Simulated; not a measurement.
Consider the ligand exchange at the Si–C bond: `NC(=O)[SiH](F)Cl` + `O[SiH3]` → `F[SiH](Cl)O[SiH3]` + `NC=O`.

Calculated with an electronic-structure code (gas phase, PBE0-D4/def2-TZVP geometries, no zero-point term in ΔE). CCSD(T)/CBS is the MP2 limit (def2-TZVPP, def2-QZVPP) plus CCSD(T) − MP2 in def2-TZVPP, frozen cores. This one scheme is used for every species. DFT in def2-TZVPP. B3LYP here is the variant with VWN-RPA as its local correlation; programs differ in this. One conformer a species, not always the lowest.

`NC(=O)[SiH](F)Cl`:

Cartesian coordinates in Å:
```
N 1.225 0.527 -0.849
C -0.079 0.601 -0.512
O -0.847 1.447 -0.933
Si -0.800 -0.683 0.694
F 0.255 -1.865 0.895
Cl -1.118 0.204 2.493
H 1.817 -0.201 -0.489
H 1.611 1.208 -1.484
H -2.064 -1.239 0.184
```

`O[SiH3]`:

```xyz
6

O    -0.517   -1.171    0.059
Si    0.295    0.262    0.026
H    -1.452   -1.161   -0.148
H     0.246    0.891   -1.323
H     1.696   -0.056    0.382
H    -0.267    1.235    1.003
```

`F[SiH](Cl)O[SiH3]`:

Cartesian coordinates in Å:
```
F -0.537 0.937 -2.277
Si -0.681 1.190 -0.720
Cl 0.755 2.531 -0.188
O -0.480 -0.191 0.069
Si 0.526 -1.307 0.744
H -2.013 1.745 -0.456
H -0.308 -2.218 1.561
H 1.212 -2.066 -0.329
H 1.526 -0.622 1.598
```

`NC=O`:

Cartesian coordinates in Å:
```
N 0.307 -0.284 -0.551
C -0.293 0.266 0.527
O -0.766 -0.354 1.447
H 0.378 -1.286 -0.618
H 0.681 0.286 -1.286
H -0.307 1.372 0.481
```

```
             level  ΔE (kcal/mol)
            PBE-D4          -31.2
           ωB97X-V          -35.6
            r2SCAN          -35.2
              PBE0          -34.0
             B3LYP          -35.8
SCS-MP2/def2-TZVPP          -37.4
CCSD(T)/def2-TZVPP          -36.3
      HF/CBS(def2)          -43.5
```

Question: What does CCSD(T)/CBS give? (Best estimate.)

Answer: the program gave: -36.2 kcal/mol. The listed levels differ from it by 5.0, 0.6, 1.0, 2.2, 0.4, -1.2, -0.1, -7.3 kcal/mol.

Largest T1 diagnostic among the species: 0.016.

From PBE to PBE0 (25 % exact exchange), in def2-TZVPP and without D4, ΔE moves by −2.8 kcal/mol. In def2-TZVPP, CCSD(T) changes the Hartree–Fock value by +6.5 kcal/mol (the triples alone add +1.2 kcal/mol) and MP2 changes it by +6.1 kcal/mol.

CCSD(T)/CBS has its own doubt, a few kJ/mol and more with outer-core shells, so smaller differences from it don't rank the levels.

Wall times of runs on species here (6 to 9 atoms): PBE-D4/def2-TZVPP single point (4 runs), 0.35 to 2.3 s each; PBE0-D4/def2-TZVPP single point (4 runs), 0.3 to 2.9 s each; wB97X-V/def2-TZVPP single point (4 runs), 0.75 to 7.5 s each; PBE0-D4/def2-TZVP vibrational analysis (3 runs), 7 s to 1.8 min each; PBE0-D4/def2-TZVP relaxation (4 runs), 1.9 to 85 s each; CCSD(T)/def2-TZVPP single point (4 runs), 1.8 s to 3.3 min each. They ran on 2 to 4 threads of AMD EPYC 9R45 or Arm Neoverse V2 (where recorded). Some hosts were shared, and the program was a development build.
